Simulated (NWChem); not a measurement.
System: InH₄SCl; SMILES of its parts S.[Cl][InH2]

The following NWChem deck was run.

```
start job
memory heap 200 mb stack 900 mb global 1100 mb
geometry units angstroms noautoz
  In     0.778786     0.265156    -0.047649
  H      1.660884     0.173945    -1.515958
  H      1.206807     0.200253     1.615085
  Cl    -1.371640     1.324572    -0.365404
  S     -0.706584    -2.170548    -0.226929
  H     -1.017679    -2.194796     1.088068
  H     -1.678069    -1.260530    -0.502845
end
basis spherical
  * library def2-tzvp
end
ecp
  In library def2-ecp
end
basis "cd basis" spherical
  * library "Weigend Coulomb Fitting"
end
dft
  xc becke88 lyp
  iterations 150
end
task dft gradient
```

NWChem printed, in part:

```
             Northwest Computational Chemistry Package (NWChem) 7.3.0
             --------------------------------------------------------

 C1  symmetry detected

                             Geometry "geometry" -> ""
                             -------------------------

 Output coordinates in angstroms (scale by  1.889725989 to convert to a.u.)

  No.       Tag          Charge          X              Y              Z
 ---- ---------------- ---------- -------------- -------------- --------------
    1 In                  49.0000     0.67296627     0.42528024    -0.00626249
    2 H                    1.0000     1.34737133     0.50126500    -1.58162016
    3 H                    1.0000     1.32885233     0.44284370     1.58169334
    4 Cl                  17.0000    -1.66029915     1.06052339    -0.00521057
    5 S                   16.0000    -0.34197019    -2.24669299    -0.04604207
    6 H                    1.0000    -0.46028106    -2.32857199     1.29778960
    7 H                    1.0000    -1.49468116    -1.53607815    -0.16574791

 Effective nuclear repulsion energy (a.u.)     444.1570215865

 Summary of "cd basis" -> "" (spherical)
 ------------------------------------------------------------------------------
       Tag                 Description            Shells   Functions and Types
 ---------------- ------------------------------  ------  ---------------------
 *                  Weigend Coulomb Fitting           on all atoms

                                 NWChem DFT Module
                                 -----------------

 Summary of "ao basis" -> "ao basis" (spherical)
 ------------------------------------------------------------------------------
       Tag                 Description            Shells   Functions and Types
 ---------------- ------------------------------  ------  ---------------------
 In                        def2-tzvp                16       50   6s5p3d2f
 H                         def2-tzvp                 4        6   3s1p
 Cl                        def2-tzvp                13       37   5s5p2d1f
 S                         def2-tzvp                13       37   5s5p2d1f

 Summary of "cd basis" -> "cd basis" (spherical)
 ------------------------------------------------------------------------------
       Tag                 Description            Shells   Functions and Types
 ---------------- ------------------------------  ------  ---------------------
 In                 Weigend Coulomb Fitting         18       58   8s4p3d2f1g
 H                  Weigend Coulomb Fitting          5       11   3s1p1d
 Cl                 Weigend Coulomb Fitting         17       51   8s4p3d1f1g
 S                  Weigend Coulomb Fitting         17       51   8s4p3d1f1g

            General Information
            -------------------
          SCF calculation type: DFT
          Wavefunction type:  closed shell.
          No. of atoms     :     7
          No. of electrons :    58
           Alpha electrons :    29
            Beta electrons :    29
          Charge           :     0
          Spin multiplicity:     1
          Use of symmetry is: off; symmetry adaption is: off
          Maximum number of iterations: 150
          AO basis - number of functions:   148
                     number of shells:    58
          A Charge density fitting basis will be used.
          CD basis - number of functions:   204
                     number of shells:    72
          Convergence on energy requested:  1.00D-06
          Convergence on density requested:  1.00D-05
          Convergence on gradient requested:  5.00D-04

              XC Information
              --------------
                    Becke 1988 Exchange Functional  1.000
              Lee-Yang-Parr Correlation Functional  1.000

             Grid Information
             ----------------
          Grid used for XC integration:  medium
          Radial quadrature: Mura-Knowles
          Angular quadrature: Lebedev.
          Tag              B.-S. Rad. Rad. Pts. Rad. Cut. Ang. Pts.
          ---              ---------- --------- --------- ---------
          In                  1.55      123          10.0       590
          H                   0.35       45          12.0       434
          Cl                  1.00       88          11.0       590
          S                   1.00       88          11.0       590
          Grid pruning is: on
          Number of quadrature shells:   479
          Spatial weights used:  Erf1

      Superposition of Atomic Density Guess
      -------------------------------------

 Sum of atomic energies:       -1077.01584657

      Non-variational initial energy
      ------------------------------

 Total energy =   -1048.557002
 1-e energy   =   -1980.356208
 2-e energy   =     701.621645
 HOMO         =      -0.333597
 LUMO         =       0.019844

[...]

                         DFT ENERGY GRADIENTS

    atom               coordinates                        gradient
                 x          y          z           x          y          z
   1 In      1.271722   0.803663  -0.011834   -0.004862  -0.001114  -0.000460
   2 H       2.546163   0.947253  -2.988829   -0.000858  -0.000222   0.002578
   3 H       2.511167   0.836853   2.988967   -0.000978  -0.000357  -0.002414
   4 Cl     -3.137510   2.004099  -0.009847    0.005831  -0.003588   0.000068
   5 S      -0.646230  -4.245634  -0.087007   -0.000621   0.004716   0.001654
   6 H      -0.869805  -4.400363   2.452467    0.000446   0.000016  -0.001172
   7 H      -2.824538  -2.902767  -0.313218    0.001044   0.000549  -0.000254
```

Level: BLYP/def2-TZVP with def2 effective core potentials on In, Coulomb fitting. All runs use the structure optimised with PBE0/def2-SVP. def2 effective core potentials on In; no spin-orbit coupling.
